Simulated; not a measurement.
Reaction (ligand exchange at the Al–C bond): `C[CH]([AlH2])CCl` + `NBO` → `OB[NH][AlH2]` + `CCCCl`

Program: an electronic-structure code. Geometries: PBE0-D4/def2-TZVP. ΔE: electronic, gas phase. CBS: MP2 limit from def2 TZ/QZ plus the TZ coupled-cluster correction, frozen cores. This one scheme is used for every species. DFT in def2-TZVPP. B3LYP here is the variant with VWN-RPA as its local correlation; programs differ in this. One conformer a species, not always the lowest.

`C[CH]([AlH2])CCl`:

```xyz
13

C    -0.965    0.779   -0.765
C     0.082    0.279    0.231
Al   -0.656   -1.090    1.450
C     1.354   -0.183   -0.426
Cl    2.209    1.130   -1.333
H    -0.585    1.622   -1.348
H    -1.877    1.106   -0.260
H    -1.248   -0.004   -1.476
H     0.337    1.111    0.908
H     0.200   -2.367    1.856
H    -2.114   -0.867    2.039
H     1.173   -0.964   -1.167
H     2.088   -0.551    0.291
```

`NBO`:

```xyz
7

N    -1.031   -0.020   -0.278
B     0.237    0.002    0.308
O     1.339    0.034   -0.507
H    -1.169   -0.014   -1.274
H    -1.877   -0.044    0.261
H     0.343   -0.007    1.505
H     2.159    0.047   -0.015
```

`OB[NH][AlH2]`:

```xyz
9

O    -1.344   -1.323   -0.351
B    -0.002   -1.216   -0.566
N     0.761   -0.071   -0.183
Al    0.196    1.421    0.623
H    -1.739   -0.558    0.083
H     0.523   -2.150   -1.105
H     1.742   -0.151   -0.414
H     1.218    2.576    0.960
H    -1.355    1.472    0.953
```

`CCCCl`:

Cartesian coordinates in Å:
```
C -0.708 -0.043 -1.088
C -0.449 0.247 0.378
C 0.984 0.022 0.804
Cl 1.467 -1.696 0.674
H -0.495 -1.087 -1.324
H -1.750 0.155 -1.347
H -0.080 0.581 -1.730
H -1.106 -0.359 1.009
H -0.683 1.295 0.599
H 1.140 0.301 1.845
H 1.680 0.583 0.179
```

(1) Is it downhill or uphill in electronic energy at CCSD(T)/CBS, and by how much? (Estimate.)

(2) What do these levels give: r2SCAN-D4, B3LYP-D4, PBE, PBE0, SCS-MP2/def2-QZVPP, HF/CBS(def2)? (Estimate.)

Largest T1 diagnostic among the species: 0.012.

Results:

(1) The program gave: Downhill: ΔE = -25.5 kcal/mol.

(2) The program gave: r2SCAN-D4 -25.1, B3LYP-D4 -25.0, PBE -23.3, PBE0 -24.2, SCS-MP2/def2-QZVPP -26.2, HF/CBS(def2) -28.5 kcal/mol.

In def2-TZVPP, CCSD(T) changes the Hartree–Fock value by +2.4 kcal/mol (the triples alone add +0.3 kcal/mol) and MP2 changes it by +2.5 kcal/mol. From PBE to PBE0 (25 % exact exchange), in def2-TZVPP and without D4, ΔE moves by −0.8 kcal/mol.

Wall times of runs on species here (7 to 13 atoms): PBE0-D4/def2-TZVPP single point (4 runs), 1.8 to 4.2 s each on 2 to 4 threads; B3LYP-D4/def2-TZVPP single point (4 runs), 2.6 to 7 s each on 2 to 4 threads; CCSD(T)/def2-QZVPP single point, 6.5 s on one NVIDIA H100 GPU, with 2 threads; PBE0-D4/def2-TZVP relaxation (4 runs), 15 to 78 s each on 2 to 4 threads; PBE0-D4/def2-TZVP vibrational analysis (3 runs), 62 s to 3.3 min each on 2 threads; CCSD(T)/def2-TZVPP single point (4 runs), 18 s to 7.6 min each on 2 to 4 threads. They ran on Arm Neoverse V1 or Arm Neoverse V2 (where recorded). Some hosts and some GPUs were shared, so the times are rough. The program was a development build.
